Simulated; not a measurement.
Results of a calculation; reference values are marked as such.
Species: Np3+. Configuration: [Hg] 5f6 6p4 (not the ground configuration).

Level of theory: scalar-relativistic Kohn-Sham, revPBE, spin-unpolarised, spherical densities, finite nucleus; Fermi nuclear charge, rms radius 5.7436 fm (a radial shooting solver on a logarithmic mesh with Libxc functionals).

Energy parts (hartree):
| part | energy |
|---|---|
| total | -28745.9861 |
| kinetic | 33913.3237 |
| electron-nucleus | -72795.7995 |
| Hartree | 10617.5797 |
| exchange-correlation | -481.0900 |

Orbitals (lengths in bohr, moments of r in powers of bohr; r(90%) holds 90 % of the orbital's charge):
orbital	occ.	eigenvalue (hartree)	<r>	r(90%)
1s	2	-4374.910	0.01344	0.0249
2s	2	-822.1122	0.05640	0.0882
2p	6	-681.0364	0.05269	0.0862
3s	2	-208.8643	0.1455	0.214
3p	6	-169.7816	0.1500	0.224
3d	10	-136.3238	0.1365	0.211
4s	2	-54.11407	0.3148	0.450
4p	6	-41.34544	0.3394	0.490
4d	10	-28.64962	0.3520	0.520
4f	14	-15.26165	0.3473	0.537
5s	2	-12.63817	0.6537	0.922
5p	6	-8.67639	0.7369	1.05
5d	10	-4.55119	0.8660	1.26
6s	2	-2.60950	1.446	2.05
6p	4	-1.67124	1.769	2.53
5f	6	-0.91046	1.408	2.28

The highest occupied level is 5f at -24.775 eV. The electron density at the nucleus is 7.472e+06 e/bohr^3 (large components only). The density falls to 0.001 e/bohr^3 at r = 3.63 bohr.

The calculation behind this took 0.24 s of wall time on one thread (processor not recorded).
